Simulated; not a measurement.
Results of a calculation; reference values are marked as such.
Es XII, 88 electrons, occupied as [Hg] 5f4 6p4 (not the ground configuration). Code: a radial shooting solver on a logarithmic mesh with Libxc functionals. Model: scalar-relativistic Kohn-Sham, BLYP, spin-polarised, spherical densities, finite nucleus; open shells are filled with parallel spins first (spin-orbit coupling, left out, can overturn this in heavy ions); Fermi nuclear charge, rms radius 5.85 fm (estimated from 0.836 A^(1/3) + 0.57 fm).

Unscreened Slater integrals over Kohn-Sham orbitals (cm^-1). They are taken over the spin-up orbitals.

| integral | value |
|---|---|
| F0(6p,6p) | 150200 |
| F2(6p,6p) | 82994 |
| F0(6p,5f) | 171070 |
| F2(6p,5f) | 75353 |
| G2(6p,5f) | 38975 |
| G4(6p,5f) | 31371 |
| F0(6p,6s) | 159730 |
| G1(6p,6s) | 101350 |
| F0(6p,5d) | 178870 |
| F2(6p,5d) | 66365 |
| G1(6p,5d) | 19195 |
| G3(6p,5d) | 19166 |
| F0(5f,5f) | 218970 |
| F2(5f,5f) | 113380 |
| F4(5f,5f) | 75983 |
| F6(5f,5f) | 56567 |
| F0(5f,6s) | 189000 |
| G3(5f,6s) | 52295 |
| F0(5f,5d) | 239440 |
| F2(5f,5d) | 121570 |
| F4(5f,5d) | 81077 |
| G1(5f,5d) | 149600 |
| G3(5f,5d) | 94079 |
| G5(5f,5d) | 67825 |
| F0(6s,6s) | 172690 |
| F0(6s,5d) | 199910 |
| G2(6s,5d) | 35259 |
| F0(5d,5d) | 268070 |
| F2(5d,5d) | 142370 |
| F4(5d,5d) | 97616 |

Derived for the open shells (J is the average intra-shell exchange parameter used in DFT+U). 5f: F4/F2 = 0.670, F6/F2 = 0.499, J = (286 F2 + 195 F4 + 250 F6)/6435 = 9539 cm^-1. 6p: J = F2/5 = 16600 cm^-1.

Run time: the run behind this took 0.26 s of wall time on one thread (processor not recorded).
